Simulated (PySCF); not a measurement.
Choosing a molecule for a target property.

Species are written as SMILES; each is one conformer at its optimised geometry, gas phase, non-relativistic unless stated. Electronic properties by PySCF.

Dipoles, sizes and rotational constants follow the conformer. The torsions of the flexible species, by atom-mapped SMILES:
- `[CH3:1][C:2](=[S:3])[C@H:4]([CH3:5])[F:6]`: C1–C2–C4–C5 108°
- `[CH3:1][C:2](=[O:3])[O:4][SiH2:5][C:6](=[O:7])[OH:8]`: C1–C2–O4–Si5 -179°, C2–O4–Si5–C6 -179°, O4–Si5–C6–O7 -2°, H–O8–C6–Si5 180°
- `[CH3:1][NH:2][C:3](=[O:4])[CH:5]([CH3:6])[CH3:7]`: C1–N2–C3–O4 2°, N2–C3–C5–C6 89°
- `[CH2:1]=[C:2]([F:3])[SiH2:4][NH:5][CH3:6]`: C1–C2–Si4–N5 -146°, C2–Si4–N5–C6 180°

Task: Wanted: static isotropic polarisability between 74 au and 80 au (PBE0/def2-SVPD) and HOMO–LUMO gap above 5 eV (PBE0/def2-SVPD), at GFN2-xTB geometries. Which candidate meets both?
A. `Cc1nsnc1F`
B. `CNC(=O)C(C)C`
C. `CC(=S)[C@H](C)F`
D. `O([SiH2]C(=O)O)C(C)=O`
E. `CC#Cc1coc(=O)o1`

Result: D. Computed values:
```
              species  static isotropic polarisability  HOMO–LUMO gap
            Cc1nsnc1F                          64.6 au        6.13 eV
      CC(=S)[C@H](C)F                          71.2 au        4.37 eV
         CNC(=O)C(C)C                          73.2 au        7.66 eV
O([SiH2]C(=O)O)C(C)=O                          75.0 au        7.17 eV
      CC#Cc1coc(=O)o1                          83.8 au        5.80 eV
```

Task: Wanted: dipole moment below 1.1 D (PBE0/def2-SVPD) and HOMO energy above -7.5 eV (PBE0/def2-SVPD), at GFN2-xTB geometries. Which candidate meets both?
A. `CC(=S)[C@H](C)F`
B. `C=C(F)[SiH2]NC`
C. `CNC(=O)C(C)C`
D. `Cc1nsnc1F`

Result: B. Computed values:
| species | dipole moment | HOMO energy |
| --- | --- | --- |
| C=C(F)[SiH2]NC | 0.99 D | -6.85 eV |
| CC(=S)[C@H](C)F | 1.28 D | -6.64 eV |
| Cc1nsnc1F | 1.68 D | -7.79 eV |
| CNC(=O)C(C)C | 3.69 D | -7.26 eV |

Timing: 6 timed runs behind this (TDDFT PBE0/def2-SVPD; inputs of 10 to 18 atoms) needed 14 to 36 s of wall time each (median 26 s), on one thread of various AMD EPYC, Arm Neoverse and Intel Xeon processors. The hosts were shared with other jobs, which can slow a run.
